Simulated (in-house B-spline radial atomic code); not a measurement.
Ra⁺. Computed with a B-spline radial atomic code. Model: all-electron spherical atom, spin shells full or empty, radial basis limit, no spin-orbit coupling, Breit or QED, empty-state partial waves extrapolated as (l+1/2)^-4, RPA, G0W0 and static COHSEX of the highest shell as one setting changes (uncorrelated shells keep exact exchange).

In a row where one electron alone is correlated, RPA and GW hold only self-correlation.

Without the two-electron picture change, core correlation of heavy ions comes too large.

Given: element Ra; charge 1; filled core Rn; hamiltonian one-electron scalar X2C; mean-field start LDA VWN5; highest l of empty states 9; nuclear rms radius 5.7211 fm; highest mean-field shell 7s up.

Shell: 7s 1 0 (electrons up and down).

| lowest nl shells left uncorrelated | RPA correlation energy (hartree) | G0W0 level (eV) | G0W0 minus most complete (meV) | COHSEX level (eV) |
| --- | --- | --- | --- | --- |
| 0 | -7.833 | -10.597 | 0 | -11.957 |
| 1 | -7.5631 | -10.597 | 0 | -11.957 |
| 2 | -7.3413 | -10.597 | -0.2 | -11.957 |
| 3 | -6.7019 | -10.597 | 0.1 | -11.957 |
| 4 | -6.4983 | -10.598 | -0.8 | -11.959 |
| 5 | -5.8644 | -10.598 | -0.5 | -11.958 |
| 6 | -4.8009 | -10.596 | 1.4 | -11.955 |
| 7 | -4.6126 | -10.6 | -2.4 | -11.964 |
| 8 | -4.0432 | -10.6 | -2.4 | -11.965 |
| 9 | -3.0605 | -10.594 | 3.1 | -11.956 |
| 10 | ? | ? | ? | ? |
| 11 | -1.5138 | -10.579 | 18.6 | -11.933 |
| 12 | -1.1021 | -10.568 | 29.6 | -11.916 |
| 13 | ? | ? | ? | ? |
| 14 | -0.26167 | -10.45 | 146.8 | -11.75 |
| 15 | -0.017525 | -9.9638 | 633.4 | -11.059 |

(1) What follows for lowest nl shells left uncorrelated = 10?

(2) What follows for lowest nl shells left uncorrelated = 13?

Answers

(1) RPA correlation energy -1.6474 hartree; G0W0 level -10.574 eV; G0W0 minus most complete 23.2 meV; COHSEX level -11.922 eV.

(2) RPA correlation energy -0.35855 hartree; G0W0 level -10.464 eV; G0W0 minus most complete 133.5 meV; COHSEX level -11.764 eV.

Cost: 16 timed runs behind this took 2.3 to 31 s of wall time each (median 16 s), on one thread of Arm Neoverse N1. The hosts were shared with other jobs.
